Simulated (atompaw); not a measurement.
Scattering properties, PAW (atompaw) potential for Br

```json
{
  "Element": "Br (Z = 35)",
  "Generator": "atompaw 4.2.0.5",
  "Type": "PAW",
  "Functional": "PBEsol",
  "Relativity": "scalar-relativistic",
  "Frozen core": "[Ne]",
  "Valence charge": "25",
  "Reference configuration": "3s2 3p6 3d10 4s2 4p5",
  "Partial waves": "3s (bound): rc 0.85 bohr; 4s (bound): rc 1.00 bohr; 3p (bound): rc 0.90 bohr; 4p (bound): rc 1.15 bohr; 3d (bound): rc 1.15 bohr; 3d channel at -2.05 Ry: rc 1.15 bohr",
  "Local potential": "troulliermartins scheme with l = 3 at 0 Ry, radius 1.05 bohr",
  "Core correction": "smooth core density matched at 0.90 bohr",
  "Augmentation charge": "sinc compensation charge, radius 1.05 bohr; PAW radius 1.15 bohr; waves and projectors: custom polynom vanderbiltortho"
}
```

The phase is arctan(r·u′/u) with u = r·R(r), unwrapped; energies in Ry, scanned from -19 to 5 Ry. A pole is an energy at which the radial function vanishes at the test radius. The pseudo phase is shifted by a multiple of π to meet the all-electron one at the reference energy, and phase errors are pseudo minus all-electron; the curves can meet again beyond the range given. Levels narrower than the energy grid can be missing from the lists of poles.

Q: For each channel, where are the poles, and over which energies does the pseudopotential scatter like the atom?

A:

| channel | radius (bohr) | reference energy (Ry) | poles, all-electron | poles, pseudo | unbroken range about the reference energy with phases within 0.05 rad | phase error 1 Ry above the reference energy (rad) |
| --- | --- | --- | --- | --- | --- | --- |
| s | 1.15 | -1.48 | -16.94 | -16.94 | the whole range | +0.000 |
| p | 1.15 | -0.58 | -12.04 | -12.04 | below 2.2 | -0.002 |
| d | 1.15 | -4.90 | -3.91 | -3.91 | the whole range | +0.000 |

Phases in the d channel:

| E (Ry) | all-electron | pseudo |
| --- | --- | --- |
| -19.00 | 1.363 | 1.363 |
| -18.52 | 1.359 | 1.360 |
| -18.04 | 1.356 | 1.357 |
| -17.56 | 1.353 | 1.353 |
| -17.08 | 1.349 | 1.350 |
| -16.60 | 1.345 | 1.346 |
| -16.12 | 1.341 | 1.342 |
| -15.64 | 1.337 | 1.338 |
| -15.16 | 1.332 | 1.333 |
| -14.68 | 1.327 | 1.328 |
| -14.20 | 1.322 | 1.323 |
| -13.72 | 1.316 | 1.317 |
| -13.24 | 1.310 | 1.311 |
| -12.76 | 1.303 | 1.304 |
| -12.28 | 1.296 | 1.296 |
| -11.80 | 1.288 | 1.288 |
| -11.32 | 1.278 | 1.279 |
| -10.84 | 1.268 | 1.268 |
| -10.36 | 1.256 | 1.256 |
| -9.88 | 1.242 | 1.242 |
| -9.40 | 1.225 | 1.225 |
| -8.92 | 1.204 | 1.205 |
| -8.44 | 1.178 | 1.179 |
| -7.96 | 1.144 | 1.145 |
| -7.48 | 1.096 | 1.096 |
| -7.00 | 1.022 | 1.022 |
| -6.52 | 0.891 | 0.892 |
| -6.04 | 0.611 | 0.611 |
| -5.56 | -0.102 | -0.102 |
| -5.08 | -0.982 | -0.982 |
| -4.60 | -1.362 | -1.362 |
| -4.12 | -1.526 | -1.526 |
| -3.64 | -1.617 | -1.617 |
| -3.16 | -1.675 | -1.675 |
| -2.68 | -1.718 | -1.718 |
| -2.20 | -1.752 | -1.752 |
| -1.72 | -1.782 | -1.782 |
| -1.24 | -1.808 | -1.808 |
| -0.76 | -1.832 | -1.832 |
| -0.28 | -1.856 | -1.856 |
| 0.20 | -1.881 | -1.880 |
| 0.68 | -1.906 | -1.905 |
| 1.16 | -1.932 | -1.932 |
| 1.64 | -1.961 | -1.960 |
| 2.12 | -1.993 | -1.991 |
| 2.60 | -2.029 | -2.026 |
| 3.08 | -2.069 | -2.065 |
| 3.56 | -2.116 | -2.111 |
| 4.04 | -2.172 | -2.164 |
| 4.52 | -2.239 | -2.227 |
| 5.00 | -2.320 | -2.302 |

The atompaw run behind this took 6.9 s of wall time on one thread (processor not recorded).
